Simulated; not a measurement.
Input:

Input:
```yaml
crystal:
  periodic: [false, false, false]
  atoms:
    - {symbol: Se, position_ang: [0.03251397, -0.01627169, 0.34068713]}
    - {symbol: Br, position_ang: [1.12402019, -2.26001461, -0.38257515]}
    - {symbol: Br, position_ang: [-1.15560518, 2.27582139, 0.05162194]}
basis:
  gaussian:
    orbitals: def2-TZVPD
hamiltonian:
  xc: {name: LC-wPBE}
total_charge: -1
magnetization: {spin_polarized: true, initial_magnetization: 1}
output: {forces: true}
```

Problem. Which total energy does the run end on?

Solution. -7548.92551 Eh (LC-wPBE/def2-TZVPD). The basis has 171 functions.
